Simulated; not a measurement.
`[CH3][Al]([OH])[Br]` and `[CH3][Al]([NH2])[OH]` differ in one atom or group.

PBE0-D4/def2-TZVP geometries, multiplicity 1. Each molecule was computed in one conformer, which needn't be the lowest.

Scalar relativity is left out up to krypton.

```json
{"property": "HOMO–LUMO gap (ωB97M-V/def2-TZVPP) / eV", "`[CH3][Al]([OH])[Br]`": "11.73"}
{"property": "HOMO energy (PBE0/def2-TZVPP) / eV", "`[CH3][Al]([OH])[Br]`": "-8.33"}
{"property": "HOMO–LUMO gap (PBE/def2-TZVPP) / eV", "`[CH3][Al]([OH])[Br]`": "5.85"}
{"property": "zero-point energy (PBE0-D4/def2-TZVP) / kJ/mol", "`[CH3][Al]([OH])[Br]`": "133.3"}
{"property": "HOMO energy (ωB97M-V/def2-TZVPP) / eV", "`[CH3][Al]([OH])[Br]`": "-10.55"}
{"property": "LUMO energy (PBE0/def2-TZVPP) / eV", "`[CH3][Al]([OH])[Br]`": "-0.36"}
```

(1) What does the change do to each property? (Estimate.)

Answers

(1) The calculation gave: 
| property | `[CH3][Al]([NH2])[OH]` | shift |
| --- | --- | --- |
| HOMO–LUMO gap (ωB97M-V/def2-TZVPP) / eV | 11.25 | -0.48 |
| HOMO energy (PBE0/def2-TZVPP) / eV | -7.27 | 1.06 |
| HOMO–LUMO gap (PBE/def2-TZVPP) / eV | 5.18 | -0.67 |
| zero-point energy (PBE0-D4/def2-TZVP) / kJ/mol | 196.6 | 63.3 |
| HOMO energy (ωB97M-V/def2-TZVPP) / eV | -9.69 | 0.86 |
| LUMO energy (PBE0/def2-TZVPP) / eV | 0.13 | 0.49 |

With PBE0 the HOMO rises by 1.06 eV and the LUMO rises by 0.49 eV, so the gap narrows by about 0.57 eV. PBE moves the HOMO by 1.19 eV and ωB97M-V by 0.86 eV. The zero-point energy changes by 63.3 kJ/mol with +6 modes.

Spin–orbit coupling is left out; it splits and shifts lone-pair levels of the heavy atoms by tenths of an eV.

Positive LUMOs are unbound, so they and the gaps depend on the basis.

Wall-clock times of runs on species here (8 to 10 atoms): PBE0-D4/def2-TZVPP single point (2 runs), 2.1 to 2.8 s each; B97M-V/def2-TZVPP single point (2 runs), 7 s each; wB97M-V/def2-TZVPP single point (2 runs), 8.5 to 11 s each; PBE0-D4/def2-TZVP relaxation (2 runs), 21 to 42 s each; PBE0-D4/def2-TZVP vibrational analysis (2 runs), 80 s to 2.2 min each. They ran on 2 to 4 threads of Arm Neoverse V2 (where recorded). Some hosts were shared, so the times are rough. The program was a development build.
